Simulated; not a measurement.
`BrB1CN1` + `B1C[SiH2]1` → `B1CN1` + `Br[SiH]1BC1`  (redistribution)

Gas-phase electronic energies from the program, PBE0-D4/def2-TZVP geometries. CBS: MP2 limit from def2 TZ/QZ plus the TZ coupled-cluster correction, frozen cores. This one scheme is used for every species. Functionals use def2-TZVPP. For Br outer-core shells are correlated without core-valence functions, which leaves a few kJ/mol of doubt a bond. Scalar relativity is left out up to krypton.

| level | ΔE (kJ/mol) |
| --- | --- |
| CAM-B3LYP-D4 | -31.4 |
| HF/def2-TZVPP | -30.3 |

Question: What does CCSD(T)/CBS give? (An estimate is asked.)

Answer: the program gave: -32.2 kJ/mol. The listed levels differ from it by 0.8, 1.9 kJ/mol.

Question: What do rigid-rotor, harmonic-oscillator terms from PBE0-D4/def2-TZVP frequencies (298.15 K, 1 bar) make of the CCSD(T)/CBS value? (An estimate is asked.)

Answer: the program gave: ΔZPE = +3.4 kJ/mol, ΔH = -28.7 kJ/mol, ΔS = -2 J/(mol·K), ΔG = -28.0 kJ/mol.

Largest T1 diagnostic among the species: 0.014.

Leaving LDA and LC-ωPBE aside and taking each functional with its dispersion term where it has one, the values, not all of them listed here, spread over 6.8 kJ/mol, from ωB97M-V to B97M-V. At CCSD(T), def2-SVP lies +18.0 kJ/mol from the extrapolated value and def2-TZVPP +5.7 kJ/mol.

CCSD(T)/CBS has its own doubt, a few kJ/mol and more with outer-core shells, so smaller differences from it don't rank the levels.

Wall-clock times of runs on species here (7 to 8 atoms): LC-wPBE/def2-TZVPP single point (4 runs), 1 to 6.5 s each; CAM-B3LYP-D4/def2-TZVPP single point (4 runs), 1.1 to 8.5 s each; wB97M-V/def2-TZVPP single point (4 runs), 3.2 to 28 s each; PBE0-D4/def2-TZVP vibrational analysis (4 runs), 29 s to 4.9 min each. They ran on 2 threads of various Arm Neoverse and Intel Xeon processors. The hosts were shared, and the program was a development build.
